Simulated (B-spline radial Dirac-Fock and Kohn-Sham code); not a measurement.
# Ionisation of each subshell: Es³⁷⁺

System: einsteinium as Es³⁷⁺ in the configuration [Kr] 4d10 4f14 5s2; nuclear rms radius 5.8505 fm (A = 252).

Input file task.json (cfg lists n, l and occupation; rrms is the nuclear radius in fm):

```json
{"items": [{
  "Z": 99,
  "q": 37,
  "cfg": [[1, 0, 2], [2, 0, 2], [2, 1, 6], [3, 0, 2], [3, 1, 6], [3, 2, 10], [4, 0, 2], [4, 1, 6], [4, 2, 10], [4, 3, 14], [5, 0, 2]],
  "A": 252,
  "rrms": 5.8505,
  "do": ["binding"]
}]}
```

Command: `python xray_run.py task.json out`

These are calculated numbers from a radial atomic solver; the model is ΔSCF Dirac-Fock with Breit, self-energy and vacuum polarisation, finite nucleus, configuration average. The model has no electron correlation. Energies are counted from the vacuum level.

All terms are in eV, carry their sign (relaxation lowers the binding energy) and add up to the binding energy; ⟨r⟩ is the mean radius of the orbital in the initial state.

```csv
subshell,−ε (Koopmans),relaxation,Breit,QED,binding energy,⟨r⟩ (bohr)
1s,140728.8,-92.21,-621.63,-333.78,139681.2,0.012
2s,28246.8,-48.22,-80.70,-58.12,28059.7,0.050
2p1/2,27330.4,-54.46,-133.64,-6.85,27135.5,0.040
2p3/2,21770.9,-46.98,-67.02,-8.13,21648.8,0.051
3s,8273.8,-21.44,-17.08,-13.69,8221.6,0.131
3p1/2,7855.2,-23.12,-28.31,-2.06,7801.7,0.123
3p3/2,6532.7,-19.31,-13.53,-2.29,6497.6,0.143
3d3/2,5889.5,-22.92,-12.57,0.85,5854.8,0.122
3d5/2,5634.6,-21.70,-8.56,0.24,5604.6,0.128
4s,3082.9,-4.92,-4.70,-3.83,3069.5,0.281
4p1/2,2886.9,-5.20,-7.58,-0.51,2873.7,0.278
4p3/2,2517.1,-3.79,-3.40,-0.60,2509.3,0.313
4d3/2,2211.7,-4.23,-2.83,0.24,2204.9,0.306
4d5/2,2144.3,-3.81,-1.80,0.08,2138.8,0.316
4f5/2,1745.7,-4.76,-0.89,0.24,1740.3,0.295
4f7/2,1727.0,-4.52,-0.40,0.17,1722.2,0.300
5s,1485.1,-0.53,-1.63,-1.27,1481.6,0.533
```

For the deepest level, K (1s), the Breit terms make up -0.445 % of the binding energy, QED -0.239 % and orbital relaxation -0.066 %.

Going to the tabulated ground configuration of the next ion removes an electron from O1 (5s), computed at 1481.6 eV. NIST lists 1480 ± 70 eV as the ionisation energy of this species (theoretical), -1.63 eV from the computed value, within the stated uncertainty.
